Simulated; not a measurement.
A relaxation, step by step

CH$_{6}$OSSn, closed shell, PBE0-D4/def2-TZVP. Settings:

```yaml
hamiltonian: {xc: pbe0, dispersion: d4}
relax: {f_tol: 0.005, max_steps: 200}
```

Start, a step off a saddle point along its unstable mode:

Sn1  (-0.021, -1.175, 1.056)
S2  (0.882, 1.717, 0.979)
O3  (-0.234, -0.886, -0.773)
C4  (-0.331, 0.441, -1.201)
H5  (0.175, 1.006, -0.605)
H6  (0.228, -2.853, 1.006)
H7  (-1.470, -0.825, 2.017)
H8  (2.092, 1.213, 0.906)
H9  (0.026, 0.502, -2.277)
H10  (-1.349, 0.860, -1.108)
(Å)

```json
{"step": "1", "energy less the last (meV)": "3140.6", "largest force component (eV/Å)": "5.795"}
{"step": "2", "energy less the last (meV)": "1935.6", "largest force component (eV/Å)": "1.574"}
{"step": "3", "energy less the last (meV)": "1282.5", "largest force component (eV/Å)": "1.561"}
{"step": "4", "energy less the last (meV)": "773.4", "largest force component (eV/Å)": "1.128"}
{"step": "5", "energy less the last (meV)": "360.3", "largest force component (eV/Å)": "0.854"}
{"step": "6", "energy less the last (meV)": "131.8", "largest force component (eV/Å)": "0.652"}
{"step": "7", "energy less the last (meV)": "35.0", "largest force component (eV/Å)": "0.153"}
{"step": "8", "energy less the last (meV)": "34.7", "largest force component (eV/Å)": "0.286"}
{"step": "9", "energy less the last (meV)": "14.1", "largest force component (eV/Å)": "0.196"}
{"step": "10", "energy less the last (meV)": "3.2", "largest force component (eV/Å)": "0.088"}
{"step": "11", "energy less the last (meV)": "1.7", "largest force component (eV/Å)": "0.100"}
{"step": "12", "energy less the last (meV)": "0.5", "largest force component (eV/Å)": "0.044"}
{"step": "13", "energy less the last (meV)": "0.1", "largest force component (eV/Å)": "0.020"}
{"step": "14", "energy less the last (meV)": "0.0", "largest force component (eV/Å)": "0.008"}
{"step": "15", "energy less the last (meV)": "0.0", "largest force component (eV/Å)": "0.008"}
{"step": "16", "energy less the last (meV)": "0.0", "largest force component (eV/Å)": "0.005"}
{"step": "17", "energy less the last (meV)": "0.0", "largest force component (eV/Å)": "0.005"}
```

Step 3, positions (Å) and forces (eV/Å):

```tsv
atom	x	y	z	Fx	Fy	Fz
Sn1	-0.057	-1.024	1.087	0.411	0.407	-0.092
S2	0.885	1.473	1.268	0.658	-1.561	1.164
O3	-0.269	-0.890	-0.837	-0.265	-0.310	-0.257
C4	-0.390	0.419	-1.312	-0.088	0.266	-0.007
H5	0.214	1.058	-0.678	0.142	0.384	-0.633
H6	0.313	-2.755	1.072	0.425	0.864	0.360
H7	-1.449	-0.812	2.015	-0.316	0.160	0.195
H8	2.175	1.221	0.900	-0.505	0.047	0.110
H9	-0.023	0.485	-2.330	-0.221	-0.070	-0.386
H10	-1.400	0.826	-1.186	-0.241	-0.187	-0.454
```

Step 8, positions (Å) and forces (eV/Å):

```tsv
atom	x	y	z	Fx	Fy	Fz
Sn1	-0.060	-0.885	1.121	-0.286	-0.018	0.098
S2	1.119	1.071	1.843	0.097	-0.143	-0.093
O3	-0.199	-0.738	-0.830	0.051	-0.006	-0.061
C4	-0.478	0.495	-1.453	0.022	-0.116	0.060
H5	0.141	1.309	-1.057	-0.017	0.064	0.010
H6	0.758	-2.357	1.379	0.026	0.086	-0.054
H7	-1.605	-0.806	1.853	0.047	-0.006	-0.056
H8	2.116	0.732	1.005	0.104	0.148	0.088
H9	-0.260	0.398	-2.521	-0.029	-0.037	0.022
H10	-1.532	0.779	-1.340	-0.015	0.027	-0.013
```

Step 16, positions (Å) and forces (eV/Å):

```tsv
atom	x	y	z	Fx	Fy	Fz
Sn1	-0.019	-0.816	1.068	-0.001	-0.001	-0.001
S2	1.218	1.053	1.919	0.003	0.000	-0.001
O3	-0.055	-0.691	-0.890	0.001	-0.001	0.003
C4	-0.568	0.466	-1.503	-0.001	0.003	-0.005
H5	-0.041	1.375	-1.188	-0.002	-0.002	0.001
H6	0.762	-2.296	1.350	0.000	0.000	-0.001
H7	-1.605	-0.644	1.670	-0.001	-0.001	-0.001
H8	2.391	0.585	1.461	-0.001	0.002	0.001
H9	-0.443	0.362	-2.585	0.000	-0.002	0.003
H10	-1.640	0.605	-1.301	0.001	0.002	0.000
```

Last step (17):

```
10
angstrom
Sn -0.0191 -0.8154 1.0672
S 1.2175 1.0538 1.9192
O -0.0554 -0.6906 -0.8902
C -0.5683 0.4658 -1.5039
H -0.0378 1.3748 -1.1918
H 0.7632 -2.2949 1.3496
H -1.6054 -0.6458 1.6684
H 2.3914 0.5848 1.4647
H -0.4478 0.3592 -2.5858
H -1.6385 0.6083 -1.2976
```

The run took about 14 s on 8 CPU threads of an AMD EPYC 9R45 (shared host).
